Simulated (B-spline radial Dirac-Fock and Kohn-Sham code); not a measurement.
**Conversion-electron coefficients: Po, 11.5 keV**

Z = 84 (polonium), transition energy 11.5 keV. Calculated with a B-spline atomic structure program, using a Dirac-Hartree-Slater potential of the neutral atom with a Latter tail (no hole, which puts coefficients of high multipoles low close above an edge), finite nucleus with surface currents. The K shell is not open to conversion at this energy. Subshells that would emit electrons below 1 keV are left out.

```
subshell  electron energy (keV)        E3     M1      M2        M4        M5
      M1                   7.35     33400    204   89100  5.94e+08  2.41e+10
      M2                   7.65  7.89e+06   24.1    3610  9.45e+06  3.49e+08
      M3                   8.20  9.03e+06   2.11   62500  3.10e+10  3.43e+12
      M4                   8.70  1.97e+06  0.351    1110  2.15e+08  2.40e+10
      M5                   8.82  3.29e+06  0.187    64.8  1.27e+10  6.42e+12
   total                         2.99e+07    307  209000  6.09e+10  1.40e+13
```

Question: For a pure M1 transition, what fraction of decays emits a photon?

Answer: 1/(1 + α) = 0.00325 with the total α = 307; the total includes the outer subshells that are not listed.
